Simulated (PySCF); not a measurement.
## `C=C(O/C=C\C(F)(F)F)C(F)F`: 4 charge schemes on one density

Compound: C₆H₅F₅O.
SMILES with atom numbers: `[CH2:1]=[C:2]([O:3]/[CH:4]=[CH:5]\[C:6]([F:7])([F:8])[F:9])[CH:10]([F:11])[F:12]` (hydrogens: H13, H14 on C1; H15 on C4; H16 on C5; H17 on C10)

Cartesian coordinates in Å at the GFN2-xTB level; atoms count from 1:
```
atom  x, y, z in Å
C1    -1.8573   -0.8883    1.2065
C2    -1.3745   -0.2372    0.1587
O3    -0.0697    0.0808   -0.1029
C4     0.8452    0.1097    0.8791
C5     2.1451    0.2292    0.6122
C6     2.6532    0.2871   -0.7932
F7     3.9910    0.3460   -0.8337
F8     2.2034    1.3593   -1.4699
F9     2.2960   -0.7855   -1.5226
C10   -2.2578    0.2562   -0.9688
F11   -3.2580   -0.6144   -1.2226
F12   -2.8558    1.4250   -0.6249
H13   -1.2417   -1.2687    2.0013
H14   -2.9130   -1.0737    1.2737
H15    0.4884    0.0684    1.9007
H16    2.8834    0.2955    1.3894
H17   -1.6849    0.4227   -1.8929
```

Density: PBE0/pcSseg-1 (PySCF); schemes: Mulliken, IAO, Hirshfeld and ESP-fitted. Geometry: GFN2-xTB, one conformer, isolated molecule.

Task: Which atoms carry the lowest charge in the Mulliken, IAO, Hirshfeld and ESP-fitted schemes?

Result: The schemes don't all agree: Mulliken O3 (-0.444); IAO C1 (-0.366); Hirshfeld C1 (-0.119); ESP-fitted C1 (-0.583).

Task: At which atom do the 4 schemes differ most?

Result: At C6: from +0.253 (Hirshfeld) to +0.855 e (Mulliken), 0.602 e apart.

Task: Do the Mulliken, IAO, Hirshfeld and ESP-fitted schemes agree on where the charge is highest?

Result: All schemes agree: Mulliken C6 (+0.855); IAO C6 (+0.806); Hirshfeld C6 (+0.253); ESP-fitted C6 (+0.672).

Task: Give the atomic charges in each scheme.

Result: In e:

```tsv
atom	environment	Mulliken	IAO	Hirshfeld	ESP-fitted
C1	terminal =CH2 carbon	-0.125	-0.366	-0.119	-0.583
C2	vinylic carbon bearing oxygen	-0.018	+0.163	+0.059	+0.213
O3	ether oxygen	-0.444	-0.271	-0.065	-0.212
C4	vinylic carbon bearing oxygen	+0.251	+0.090	+0.051	+0.157
C5	alkene CH carbon	-0.359	-0.274	-0.110	-0.486
C6	CF3 carbon	+0.855	+0.806	+0.253	+0.672
F7	fluorine of a CF3 group	-0.272	-0.282	-0.097	-0.199
F8	fluorine of a CF3 group	-0.272	-0.283	-0.106	-0.212
F9	fluorine of a CF3 group	-0.273	-0.284	-0.106	-0.207
C10	CHF2 carbon	+0.565	+0.438	+0.148	+0.363
F11	fluorine of a CF2 group	-0.292	-0.294	-0.094	-0.217
F12	fluorine of a CF2 group	-0.297	-0.297	-0.110	-0.215
H13	vinylic hydrogen	+0.137	+0.163	+0.055	+0.233
H14	vinylic hydrogen	+0.146	+0.185	+0.059	+0.247
H15	vinylic hydrogen	+0.133	+0.158	+0.065	+0.135
H16	vinylic hydrogen	+0.143	+0.187	+0.062	+0.220
H17	methine hydrogen	+0.122	+0.162	+0.056	+0.089
```

Mean size of the charges over all atoms: Mulliken 0.277 e, IAO 0.277 e, ESP-fitted 0.274 e, Hirshfeld 0.095 e. Each set sums to the total charge, 0, to within 0.001 e. The IAO scheme projects the occupied orbitals on a minimal set of polarised atomic orbitals and counts the electrons in each atom's part of it.

Task: How many electrons does the Hirshfeld scheme count on F9?

Result: Z − q = 9 − (-0.106) = 9.106.

Task: Sum the charges by element, for elements with more than one atom.

Result: 
```csv
element,atoms,Mulliken,IAO,Hirshfeld,ESP-fitted
C,6,+1.169,+0.858,+0.281,+0.336
F,5,-1.406,-1.441,-0.513,-1.049
H,5,+0.681,+0.855,+0.297,+0.925
```

Task: How closely do the schemes follow one another over all atoms?

Result: Correlation coefficient and root-mean-square difference: IAO with Hirshfeld 0.99, 0.213 e; Hirshfeld with ESP-fitted 0.95, 0.216 e; Mulliken with IAO 0.95, 0.103 e; IAO with ESP-fitted 0.95, 0.101 e; Mulliken with Hirshfeld 0.95, 0.240 e; Mulliken with ESP-fitted 0.87, 0.166 e.

These values come from a run that also computed NMR shieldings. Hardware: one thread, Arm Neoverse N1, shared host. Cost: 1.8 min wall, 83 s CPU.
